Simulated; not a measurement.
Input (CCSD(T)/aug-cc-pVDZ):

Input:
```yaml
crystal:
  periodic: [false, false, false]
  atoms:
    - {symbol: Ge, position_ang: [-0.00000000, -0.00000000, -0.35685678]}
    - {symbol: O, position_ang: [0.00000000, 0.00000000, 1.42742714]}
basis:
  gaussian:
    orbitals: aug-cc-pVDZ
total_charge: 1
magnetization: {spin_polarized: true, initial_magnetization: 1}
correlation: {method: ccsd_t, electrons: outside_noble_gas}
output: {forces: true}
```

Output:

```
Functional definition: HF
integrals: 0.05 GiB planned
629 factors; integrals over basis functions are off by at most 1.0e-3 eV
mean field: 0.16 GiB planned
mean field evaluation 1: about -58479.6537 eV, gradient 6.2e1 eV
mean field evaluation 2: about -58479.6548 eV, gradient 6.2e1 eV
mean field evaluation 4: about -58497.0911 eV, gradient 1.6e1 eV
mean field evaluation 8: about -58500.0959 eV, gradient 8.4e-1 eV
mean field evaluation 16: about -58500.1238 eV, gradient 1.9e-2 eV
mean field evaluation 32: about -58500.9316 eV, gradient 5.9e0 eV
mean field evaluation 64: about -58500.1238 eV, gradient 1.7e-5 eV
mean field evaluation 96: about -58501.1596 eV, gradient 2.3e-6 eV
mean field evaluation 128: about -58500.6486 eV, gradient 3.1e0 eV
mean field evaluation 160: about -58499.1428 eV, gradient 2.3e0 eV
mean field evaluation 192: about -58495.0210 eV, gradient 9.6e0 eV
mean field evaluation 224: about -58500.3023 eV, gradient 3.6e0 eV
mean field evaluation 256: about -58499.2872 eV, gradient 1.6e1 eV
mean field evaluation 288: about -58494.4313 eV, gradient 1.3e1 eV
mean field evaluation 320: about -58496.7245 eV, gradient 3.9e-1 eV
mean field evaluation 352: about -58500.1026 eV, gradient 8.2e-1 eV
mean field evaluation 384: about -58496.7751 eV, gradient 5.8e-3 eV
mean field evaluation 416: about -58501.1582 eV, gradient 2.5e-1 eV
mean field evaluation 448: about -58494.1101 eV, gradient 9.0e-3 eV
mean field evaluation 480: about -58493.8526 eV, gradient 4.5e0 eV
mean field evaluation 512: about -58497.4677 eV, gradient 3.5e-4 eV
mean field evaluation 544: about -58493.1165 eV, gradient 2.6e-1 eV
mean field evaluation 576: about -58498.7392 eV, gradient 7.4e-1 eV
mean field evaluation 608: about -58498.7194 eV, gradient 1.3e0 eV
mean field evaluation 640: about -58498.7054 eV, gradient 1.2e0 eV
mean field evaluation 672: about -58498.7762 eV, gradient 8.6e-1 eV
mean field evaluation 704: about -58498.2362 eV, gradient 4.5e0 eV
mean field evaluation 736: about -58498.2227 eV, gradient 4.4e0 eV
mean field evaluation 768: about -58497.8796 eV, gradient 3.5e-1 eV
mean field evaluation 800: about -58497.8581 eV, gradient 3.7e-1 eV
mean field evaluation 832: about -58497.8826 eV, gradient 5.8e-1 eV
mean field evaluation 864: about -58497.1768 eV, gradient 2.6e0 eV
mean field evaluation 896: about -58501.1573 eV, gradient 2.6e-1 eV
mean field evaluation 928: about -58491.7767 eV, gradient 1.9e1 eV
mean field evaluation 960: about -58495.3143 eV, gradient 9.5e0 eV
mean field evaluation 992: about -58494.1538 eV, gradient 1.7e1 eV
mean field evaluation 1024: about -58496.7307 eV, gradient 1.7e-2 eV
mean field -58501.15959641 eV, -2149.8779616577 hartree, gradient 1.5e-6 eV, S^2 0.763019; 15 other end points of the search recorded, 0 dependent functions left out
determinant -58501.15959641 eV, -2149.8779616577 hartree, with singles and doubles -58507.40714045 eV, -2150.1075546665 hartree
determinant -58500.12382458 eV, -2149.8398977452 hartree, with singles and doubles -58506.87395726 eV, -2150.0879605457 hartree
determinant -58497.46769696 eV, -2149.7422868556 hartree, with singles and doubles -58502.91456710 eV, -2149.9424556410 hartree
determinant -58496.73066151 eV, -2149.7152013024 hartree, with singles and doubles -58502.40569499 eV, -2149.9237549361 hartree
determinant -58501.15959641 eV, -2149.8779616577 hartree, with singles and doubles -58507.40690181 eV, -2150.1075458968 hartree
determinant -58500.12382458 eV, -2149.8398977452 hartree, with singles and doubles -58506.89621286 eV, -2150.0887784240 hartree
15 core orbitals not correlated
reference -58501.15959641 eV, -2149.8779616577 hartree; 5, 4 occupied and 39, 40 virtual orbitals, 629 factors
densities: 0.17 GiB planned
second order -5.61646839 eV of doubles, -0.00000000 eV of singles
coupled cluster: 0.14 GiB planned
cycle   1  -6.24730581 eV  change   -4.0e-7 eV  update   1.8e-6
cycle   2  -6.24730604 eV  change   -2.3e-7 eV  update   1.1e-6
cycle   3  -6.24730630 eV  change   -2.6e-7 eV  update   6.2e-7
cycle   4  -6.24730630 eV  change   -2.0e-9 eV  update   2.1e-7
perturbative correction -0.20589628 eV, -0.0075665487 hartree
the calculation of the forces begins
Total energy: -58507.61279898 eV, -2150.1151124784 hartree
Atom 0 at    -0.000000    -0.000000    -0.356857 Å, force     0.000000     0.000000    -0.765210 eV/Å
Atom 1 at     0.000000     0.000000     1.427427 Å, force     0.000000     0.000000     0.765210 eV/Å
Dipole moment:    -0.000000     0.000000    -0.462922 e Å
```
